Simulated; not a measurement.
Results of a calculation; reference values are marked as such.
Species: Rb XV. Configuration: [Ne] 3s2 3p4 3d5 4f2 (not the ground configuration). Level of theory: scalar-relativistic Kohn-Sham, r2SCAN, spin-unpolarised, spherical densities, finite nucleus; meta-GGA in the generalised Kohn-Sham scheme; Fermi nuclear charge, rms radius 4.2036 fm (a radial shooting solver on a logarithmic mesh with Libxc functionals).

X-ray form factor f0, the Fourier transform of the density (f0(0) = 23):

sin(theta)/lambda (1/angstrom)  f0 (electrons)
0.05                                    22.900
0.1                                     22.608
0.15                                    22.143
0.2                                     21.536
0.25                                    20.821
0.3                                     20.032
0.4                                     18.352
0.5                                     16.668
0.6                                     15.067
0.8                                     12.228
1                                        9.962
1.25                                     7.965
1.5                                      6.702
2                                        5.228

The calculation behind this took 0.1 s of wall time on one thread (processor not recorded).
